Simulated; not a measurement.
Results of a calculation; reference values are marked as such.
Initial-state core-level shifts of neutral polonium when its valence configuration changes from [Hg] 6p4. Code: a radial shooting solver on a logarithmic mesh with Libxc functionals. Model: scalar-relativistic Kohn-Sham, PBE, spin-polarised, spherical densities, point nucleus; open shells are filled with parallel spins first (spin-orbit coupling, left out, can overturn this in heavy ions). Shifts are changes of the shell-averaged eigenvalues in eV (positive: less bound).

valence	1s	3s	3p	5s
[Xe] 4f13 5d10 6s2 6p5	-22.076	-26.022	-25.969	-10.772
[Xe] 4f14 5d9 6s2 6p5	-6.512	-6.608	-6.605	-5.869
[Xe] 4f12 5d10 6s2 6p6	-44.846	-52.884	-52.770	-21.603
[Xe] 4f14 5d9.5 6s2 6p4.5	-3.254	-3.302	-3.300	-2.947
[Xe] 4f14 5d10 6s1 6p5	-1.788	-1.771	-1.771	-1.752
[Xe] 4f14 5d10 6s1.5 6p4.5	-0.900	-0.892	-0.891	-0.882
[Xe] 4f14 5d8 6s2 6p6	-13.054	-13.247	-13.240	-11.650
[Xe] 4f13.5 5d10 6s2 6p4.5	-10.952	-12.906	-12.880	-5.380

Run times: 9 timed runs behind this took 0.28 to 0.32 s of wall time each (median 0.31 s), on one thread (processor not recorded).
